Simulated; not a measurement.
Total energies of Cu(AsMe3)Me (C₄H₁₂AsCu) from the program at PBE0-D4/def2-TZVP, gas phase (1 Eh = 27.2114 eV = 2625.5 kJ/mol). The reference geometry is relaxed at PBE-D4/def2-SVP.

```xyz
18

Cu   -0.8166    0.3714   -1.6286
As    0.1967   -0.0898    0.3939
C     1.5773    1.1598    1.0247
C    -0.9513   -0.1801    1.9876
C     1.1627   -1.7943    0.5590
H     1.9884    0.8340    2.0003
H     1.1327    2.1685    1.1258
H     2.3904    1.2083    0.2752
H    -1.4688    0.7900    2.1156
H    -1.7145   -0.9679    1.8390
H    -0.3535   -0.4060    2.8923
H     0.4595   -2.6279    0.3694
H     1.9641   -1.8308   -0.2038
H     1.6043   -1.9015    1.5692
C    -1.6585    0.7553   -3.3114
H    -2.5201    0.0780   -3.5012
H    -0.9496    0.6348   -4.1599
H    -2.0433    1.7983   -3.3473
```

| state | geometry | energy (Eh) |
| --- | --- | --- |
| charge 0 singlet | reference | -4035.41969 |
| charge 1 doublet | reference | -4035.14961 |
| charge 1 doublet | relaxed at PBE-D4/def2-SVP | -4035.15989 |
| free Cu atom (doublet) | – | -1640.24417 |
| free As atom (quartet) | – | -2235.53903 |
| free C atom (triplet) | – | -37.80537 |
| free H atom (doublet) | – | -0.50104 |

**Question.** Work out the vertical ionisation energy to the doublet.

**Answer.** E(charge 1 doublet) − E(charge 0 singlet) = -4035.14961 − (-4035.41969) = 0.27008 Eh = 7.35 eV. For comparison, −ε of the highest occupied level is 5.45 eV at this level, 1.90 eV less.

**Question.** How much does the charge 1 doublet relax, and what is the adiabatic ionisation energy?

**Answer.** Relaxation: -4035.14961 − (-4035.15989) = 0.01028 Eh = 0.28 eV. Adiabatic ionisation energy: 0.25980 Eh = 7.07 eV, without zero-point energy. 

**Question.** What is the binding energy per atom against free atoms?

**Answer.** Atoms: 1 × (-1640.24417) + 1 × (-2235.53903) + 4 × (-37.80537) + 12 × (-0.50104) = -4033.01716 Eh. Binding: -4033.01716 − (-4035.41969) = 2.40253 Eh = 65.38 eV, or 3.63 eV for each of 18 atoms (no zero-point energy, no counterpoise term).

Cost: 3 timed runs behind this (PBE0-D4/def2-TZVP single point; inputs of 18 atoms) needed 10 to 31 s of wall time each, on 4 threads of Arm Neoverse V1. Launch command: `dft run in.yaml --threads 4 --pin off --events-out ev --progress --plain --max-ram 4787MiB`. The hosts were shared, and the program was a development build.
